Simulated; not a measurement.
Exchange energies: the exact (Fock) value of the Kohn-Sham orbitals and density-functional approximations, in hartree. Species: N [He] 2s2 2p3; Ar15+ [He] 2s1; Mn2+ [Ar] 3d5. Method: non-relativistic Kohn-Sham, r2SCAN, spin-polarised, spherical densities, point nucleus; meta-GGA in the generalised Kohn-Sham scheme; computed with a radial shooting solver on a logarithmic mesh with Libxc functionals. Every spin shell is full or empty, so the densities are truly spherical. Functionals are evaluated on that one density, not self-consistently.

| functional | N | Ar15+ | Mn2+ |
|---|---|---|---|
| exact | -6.59146 | -12.6166 | -50.6779 |
| LDA | -5.8933 | -10.950 | -47.346 |
| PBE | -6.5445 | -12.441 | -50.466 |
| revPBE | -6.6004 | -12.605 | -50.613 |
| PW91 | -6.5691 | -12.481 | -50.685 |
| PW86 | -6.6387 | -12.655 | -50.838 |
| OPTX | -6.5923 | -12.586 | -50.950 |
| WC | -6.4383 | -12.192 | -50.078 |
| SOGGA | -6.2934 | -11.885 | -49.190 |
| B86b | -6.5944 | -12.554 | -50.744 |
| TPSS | -6.6207 | -12.659 | -50.745 |
| revTPSS | -6.5942 | -12.642 | -50.375 |
| TASK | -6.4272 | -12.380 | -49.309 |

Run times: 3 timed runs behind this took 0.08 to 0.14 s of wall time each, on one thread (processor not recorded).
